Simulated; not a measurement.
`C[CH]([AlH2])[SiH2]F` + `O[SiH](O)O` → `O[SiH](O)[O][AlH2]` + `CC[SiH2]F`  (ligand exchange at the Al–C bond)

Isolated molecules relaxed with PBE0-D4/def2-TZVP; ΔE leaves out vibrations. CCSD(T)/CBS adds triple-zeta CCSD(T) − MP2 to the extrapolated MP2 energy (def2 sets, frozen cores). This one scheme is used for every species. DFT in def2-TZVPP. Each species was taken in one conformer, which may not be the lowest. Close contacts that the SMILES don't draw, and that count in the energies: F···Al 2.07 Å in `C[CH]([AlH2])[SiH2]F`.

CCSD(T)/CBS gives -145.2 kJ/mol.

Problem. Another level gave -154.4 kJ/mol. Which?
A. SCS-MP2/def2-TZVPP
B. PBE0-D4/def2-TZVPP
C. HF/def2-TZVPP
D. r2SCAN/def2-TZVPP

Solution. A. SCS-MP2/def2-TZVPP -154.4, r2SCAN -141.9, PBE0-D4 -135.0, HF/def2-TZVPP -182.2 kJ/mol.

Largest T1 diagnostic among the species: 0.012.

From PBE to PBE0 (25 % exact exchange), in def2-TZVPP and without D4, ΔE moves by −5.2 kJ/mol. The D4 term adds +5.7 kJ/mol with B3LYP and +2.9 kJ/mol with PBE0; it sums over pairs of atoms, weighted by their polarisabilities, and B3LYP, whose exchange is more repulsive, gets the larger term.

B3LYP here is the variant with VWN-RPA as its local correlation; programs differ in this.

CCSD(T)/CBS has its own doubt, a few kJ/mol and more with outer-core shells, so smaller differences from it don't rank the levels.

Wall-clock times of runs on species here (8 to 13 atoms): PBE0-D4/def2-TZVPP single point (4 runs), 2.6 to 3 s each on 2 to 4 threads; PBE0-D4/def2-TZVP vibrational analysis (3 runs), 90 s to 2.7 min each on 2 to 4 threads, plus one NVIDIA H100 GPU for one of the runs. They ran on AMD EPYC 7R13 or Arm Neoverse V1 (where recorded). Some hosts and some GPUs were shared, so the times are rough. The program was a development build.
